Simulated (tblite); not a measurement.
Parent: `[CH:1]#[C:2][CH2:3][CH2:4][SiH:5]([CH3:6])[CH3:7]` with C2–C3–C4–Si5 -179°, C3–C4–Si5–C6 176°, C6H12Si.

The geometries are computed with GFN2-xTB (gas phase). One conformer each, not checked by frequencies here.

```
coordinate of the parent    value
                   C1≡C2  1.197 Å
                   C2–C3  1.449 Å
                   C3–C4  1.532 Å
                  C4–Si5  1.909 Å
                  Si5–C6  1.901 Å
                  Si5–C7  1.904 Å
                C1–C2–C3   177.8°
                C2–C3–C4   111.2°
               C3–C4–Si5   113.0°
               C4–Si5–C6   108.8°
               C4–Si5–C7   110.2°
               C6–Si5–C7   109.6°
```

Problem. How does the shared frame change in `[CH3:1][SiH:2]([CH3:3])[CH2:4][CH2:5][C:6]#[C:7][CH2:8][SiH3:9]` with C1–Si2–C4–C5 173°, Si2–C4–C5–C6 73°, C7H16Si2? Atoms pair as C1 = C7, C2 = C6, C3 = C5, C4 = C4, Si5 = Si2, C6 = C1, C7 = C3 (parent first).

Solution. 
```json
{"parent": "C1≡C2", "relative": "C7≡C6", "value in the relative": "1.199 Å", "change": "+0.002"}
{"parent": "C2–C3", "relative": "C6–C5", "value in the relative": "1.450 Å", "change": "+0.001"}
{"parent": "C3–C4", "relative": "C5–C4", "value in the relative": "1.534 Å", "change": "+0.002"}
{"parent": "C4–Si5", "relative": "C4–Si2", "value in the relative": "1.909 Å", "change": "0.000"}
{"parent": "Si5–C6", "relative": "Si2–C1", "value in the relative": "1.903 Å", "change": "+0.002"}
{"parent": "Si5–C7", "relative": "Si2–C3", "value in the relative": "1.900 Å", "change": "-0.004"}
{"parent": "C1–C2–C3", "relative": "C7–C6–C5", "value in the relative": "177.9°", "change": "+0.1"}
{"parent": "C2–C3–C4", "relative": "C6–C5–C4", "value in the relative": "112.1°", "change": "+0.9"}
{"parent": "C3–C4–Si5", "relative": "C5–C4–Si2", "value in the relative": "114.0°", "change": "+1.0"}
{"parent": "C4–Si5–C6", "relative": "C4–Si2–C1", "value in the relative": "108.4°", "change": "-0.4"}
{"parent": "C4–Si5–C7", "relative": "C4–Si2–C3", "value in the relative": "111.9°", "change": "+1.7"}
{"parent": "C6–Si5–C7", "relative": "C1–Si2–C3", "value in the relative": "109.2°", "change": "-0.4"}
```

Of the parent's bonds, Si5–C7 changes most (-0.004 Å). Bonds of the relative outside the shared frame: C7–C8 1.445, C8–Si9 1.911 Å. Point group C1 → C1.

Problem. How does the shared frame change in `[CH3:1][SiH:2]([CH3:3])[CH2:4][CH2:5][C:6]#[C:7][CH2:8][Cl:9]` with C1–Si2–C4–C5 179°, Si2–C4–C5–C6 -177°, C7H13ClSi? Atoms pair as C1 = C7, C2 = C6, C3 = C5, C4 = C4, Si5 = Si2, C6 = C1, C7 = C3 (parent first).

Solution. 
```json
{"parent": "C1≡C2", "relative": "C7≡C6", "value in the relative": "1.200 Å", "change": "+0.003"}
{"parent": "C2–C3", "relative": "C6–C5", "value in the relative": "1.448 Å", "change": "-0.001"}
{"parent": "C3–C4", "relative": "C5–C4", "value in the relative": "1.532 Å", "change": "0.000"}
{"parent": "C4–Si5", "relative": "C4–Si2", "value in the relative": "1.910 Å", "change": "+0.001"}
{"parent": "Si5–C6", "relative": "Si2–C1", "value in the relative": "1.901 Å", "change": "0.000"}
{"parent": "Si5–C7", "relative": "Si2–C3", "value in the relative": "1.904 Å", "change": "0.000"}
{"parent": "C1–C2–C3", "relative": "C7–C6–C5", "value in the relative": "176.8°", "change": "-1.0"}
{"parent": "C2–C3–C4", "relative": "C6–C5–C4", "value in the relative": "111.2°", "change": "0.0"}
{"parent": "C3–C4–Si5", "relative": "C5–C4–Si2", "value in the relative": "112.9°", "change": "-0.1"}
{"parent": "C4–Si5–C6", "relative": "C4–Si2–C1", "value in the relative": "108.8°", "change": "0.0"}
{"parent": "C4–Si5–C7", "relative": "C4–Si2–C3", "value in the relative": "109.7°", "change": "-0.5"}
{"parent": "C6–Si5–C7", "relative": "C1–Si2–C3", "value in the relative": "110.1°", "change": "+0.5"}
```

No shared bond changes by more than 0.004 Å. Bonds of the relative outside the shared frame: C7–C8 1.439, C8–Cl9 1.808 Å. Point group C1 → C1.

Problem. How does the shared frame change in `[CH3:1][C:2](=[O:3])[C:4]#[C:5][CH2:6][CH2:7][SiH:8]([CH3:9])[CH3:10]` with C5–C6–C7–Si8 180°, C6–C7–Si8–C9 -64°, C8H14OSi? Atoms pair as C1 = C4, C2 = C5, C3 = C6, C4 = C7, Si5 = Si8, C6 = C10, C7 = C9 (parent first).

Solution. 
```json
{"parent": "C1≡C2", "relative": "C4≡C5", "value in the relative": "1.205 Å", "change": "+0.008"}
{"parent": "C2–C3", "relative": "C5–C6", "value in the relative": "1.444 Å", "change": "-0.005"}
{"parent": "C3–C4", "relative": "C6–C7", "value in the relative": "1.533 Å", "change": "+0.001"}
{"parent": "C4–Si5", "relative": "C7–Si8", "value in the relative": "1.912 Å", "change": "+0.003"}
{"parent": "Si5–C6", "relative": "Si8–C10", "value in the relative": "1.900 Å", "change": "-0.001"}
{"parent": "Si5–C7", "relative": "Si8–C9", "value in the relative": "1.903 Å", "change": "-0.001"}
{"parent": "C1–C2–C3", "relative": "C4–C5–C6", "value in the relative": "177.2°", "change": "-0.6"}
{"parent": "C2–C3–C4", "relative": "C5–C6–C7", "value in the relative": "110.4°", "change": "-0.8"}
{"parent": "C3–C4–Si5", "relative": "C6–C7–Si8", "value in the relative": "112.5°", "change": "-0.5"}
{"parent": "C4–Si5–C6", "relative": "C7–Si8–C10", "value in the relative": "108.9°", "change": "+0.1"}
{"parent": "C4–Si5–C7", "relative": "C7–Si8–C9", "value in the relative": "109.7°", "change": "-0.5"}
{"parent": "C6–Si5–C7", "relative": "C10–Si8–C9", "value in the relative": "110.1°", "change": "+0.5"}
```

Of the parent's bonds, C1–C2 changes most (+0.008 Å). Bonds of the relative outside the shared frame: C1–C2 1.511, C2=O3 1.208, C2–C4 1.435 Å. Point group C1 → C1.

Problem. How does the shared frame change in `[CH3:1][SiH:2]([CH3:3])[CH2:4][CH2:5][C:6]#[C:7][C:8]#[N:9]` with C1–Si2–C4–C5 -64°, Si2–C4–C5–C6 -178°, C7H11NSi? Atoms pair as C1 = C7, C2 = C6, C3 = C5, C4 = C4, Si5 = Si2, C6 = C3, C7 = C1 (parent first).

Solution. 
```tsv
parent	relative	value in the relative	change
C1≡C2	C7≡C6	1.209 Å	+0.012
C2–C3	C6–C5	1.439 Å	-0.010
C3–C4	C5–C4	1.533 Å	+0.001
C4–Si5	C4–Si2	1.914 Å	+0.005
Si5–C6	Si2–C3	1.899 Å	-0.002
Si5–C7	Si2–C1	1.903 Å	-0.001
C1–C2–C3	C7–C6–C5	177.1°	-0.7
C2–C3–C4	C6–C5–C4	111.0°	-0.2
C3–C4–Si5	C5–C4–Si2	112.4°	-0.6
C4–Si5–C6	C4–Si2–C3	108.7°	-0.1
C4–Si5–C7	C4–Si2–C1	109.4°	-0.8
C6–Si5–C7	C3–Si2–C1	110.3°	+0.7
```

Of the parent's bonds, C1–C2 changes most (+0.012 Å). Bonds of the relative outside the shared frame: C7–C8 1.360, C8≡N9 1.150 Å. Point group C1 → C1.

Run times: 5 timed runs behind this (GFN2-xTB geometry optimisation; inputs of 19 to 25 atoms) took 0.32 to 1.6 s of wall time each (median 0.72 s), on one thread of Arm Neoverse N1. The hosts were shared, so the times are rough.
